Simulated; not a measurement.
The numbers below are computed, except where a source is named.
Fr69+, configuration [Ar]. Code: a radial shooting solver on a logarithmic mesh with Libxc functionals. Model: Dirac Kohn-Sham, relativistic LDA (MacDonald-Vosko exchange, VWN5 correlation), spin-unpolarised, spherical densities, finite nucleus; Fermi nuclear charge, rms radius 5.6951 fm.

Unscreened Slater integrals over Kohn-Sham orbitals (cm^-1). Large and small components are both included.

integral           value
F0(3p3/2,3p3/2)  1272400
F2(3p3/2,3p3/2)   628870
F0(3p3/2,3p1/2)  1331500
G2(3p3/2,3p1/2)   623850
F0(3p3/2,3s1/2)  1287500
G1(3p3/2,3s1/2)   827300
F0(3p3/2,2p3/2)  1684800
F2(3p3/2,2p3/2)   448170
G0(3p3/2,2p3/2)   181470
G2(3p3/2,2p3/2)   198970
F0(3p1/2,3p1/2)  1404200
F0(3p1/2,3s1/2)  1349500
G1(3p1/2,3s1/2)   823710
F0(3p1/2,2p3/2)  1826100
G2(3p1/2,2p3/2)   201830
F0(3s1/2,3s1/2)  1306600
F0(3s1/2,2p3/2)  1701400
G1(3s1/2,2p3/2)   176290
F0(2p3/2,2p3/2)  3376700
F2(2p3/2,2p3/2)  1605300

Run time: the run behind this took 0.05 s on one thread (processor not recorded).
